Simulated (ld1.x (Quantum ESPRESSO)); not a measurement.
An odd input for ld1.x (Quantum ESPRESSO) 7.5 (P (Z = 15))

Command:

```bash
ld1.x < P.in > P.out
```

Input:

```
&input
   title='P', zed=15., rel=1, dft='PZ', iswitch=3,
   config='[Ne] 3s2 3p3 3d-2',
   nld=3, rlderiv=0.90, eminld=-15.0, emaxld=5.0, deld=0.04
 /
 &inputp
   pseudotype=3, lpaw=.true., tm=.true., lloc=-1, rcloc=0.75,
   nlcc=.true., new_core_ps=.true.,
   which_augfun='BESSEL', rmatch_augfun=0.55,
   file_pseudopw='P.UPF', file_wfcaegen='ae.wfc', file_wfcncgen='nc.wfc', file_beta='beta', file_chi='chi', file_wfcusgen='us.wfc'
 /
5
2S  1  0   2.00   0.00  0.70  0.75  0.0
3S  2  1   2.00   0.00  0.70  0.75  0.0
2P  2  1   6.00   0.00  0.75  0.80  0.0
3P  3  1   3.00   0.00  0.75  0.80  0.0
3D  3  2  -2.00   0.25  0.55  0.70  0.0
 &test
   configts(1)='2s2 2p6 3s2 3p3'
 /
```

This is an input that runs to its end, with one change: angular momentum of 3S typed wrongly. The unchanged file is no sound one. The ghost test of this file was not conclusive. Its overlap operator is not positive definite in a basis up to 400 Ry (lowest eigenvalue s -0.17), so the file is unfit for use: the generalised eigenproblem breaks down once the basis is large enough, and its test numbers describe a broken file.

**Question.** How does the run end?

**Answer.** The program refuses the input: "read_psconfig: ps-label wrong?".

```
Program LD1 v.7.5

 %%%%%%%%%%%%%%%%%%%%%%%%%%%%%%%%%%%%%%%%%%%%%%%%%%%%%%%%%%%%%%%%%%%%%%%%%%%%%%
     Error in routine read_psconfig (2):
     ps-label wrong?
 %%%%%%%%%%%%%%%%%%%%%%%%%%%%%%%%%%%%%%%%%%%%%%%%%%%%%%%%%%%%%%%%%%%%%%%%%%%%%%

     stopping ...
```
